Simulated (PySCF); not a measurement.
Zero-point energy (kcal/mol) of eight silicon and germanium compounds: PBE-D3(BJ) beside TPSSh-D3(BJ), computed with PySCF for isolated molecules in the bases named; differences from unrounded values. The eight are the first of their class met in an unordered collection, after screening for sound electronic states; none was chosen by its value. Each level has its own optimised geometry.

```
molecule                                            basis  TPSSh-D3(BJ)
-----------------------------------------------  --------  ------------
C2H6GeN2, SMILES [NH2][Ge@H]1[CH]=N[CH2]1        def2-SVP         50.36
C₄H₇ClSi, SMILES [SiH2](Cl)C(C)=C=C              def2-SVP         58.64
Si(F)3(vinyl) (C2H3F3Si), SMILES C=C[Si](F)(F)F  def2-SVP         32.61
C4H5ClSi, SMILES C(=C/C#C)/[SiH2]Cl              def2-SVP         44.29
C2H9FSi2, SMILES C[Si@@H](F)C[SiH3]              def2-SVP         63.23
C2H8FNSi, SMILES [C@H](N)([SiH2]F)C              def2-SVP         64.31
SiHFBr₂, SMILES F[SiH](Br)Br                     def2-SVP          9.05
CH8O2Si3, SMILES O=CO[SiH2][SiH2][SiH3]          def2-SVP         53.11
```

Estimate the PBE-D3(BJ) values and say how PBE-D3(BJ) differs from TPSSh-D3(BJ) over the set. (The exact figures need the calculation; the answer reports its results.)


```tsv
molecule	PBE-D3(BJ)	difference
C2H6GeN2, SMILES [NH2][Ge@H]1[CH]=N[CH2]1	48.94	-1.43
C₄H₇ClSi, SMILES [SiH2](Cl)C(C)=C=C	56.82	-1.82
Si(F)3(vinyl) (C2H3F3Si), SMILES C=C[Si](F)(F)F	31.71	-0.89
C4H5ClSi, SMILES C(=C/C#C)/[SiH2]Cl	42.91	-1.39
C2H9FSi2, SMILES C[Si@@H](F)C[SiH3]	61.27	-1.96
C2H8FNSi, SMILES [C@H](N)([SiH2]F)C	62.48	-1.83
SiHFBr₂, SMILES F[SiH](Br)Br	8.70	-0.34
CH8O2Si3, SMILES O=CO[SiH2][SiH2][SiH3]	50.98	-2.13
```
PBE-D3(BJ) lies below TPSSh-D3(BJ) in 8 and above it in 0 of the eight; the mean signed difference is -1.47 and the largest -2.13 kcal/mol.
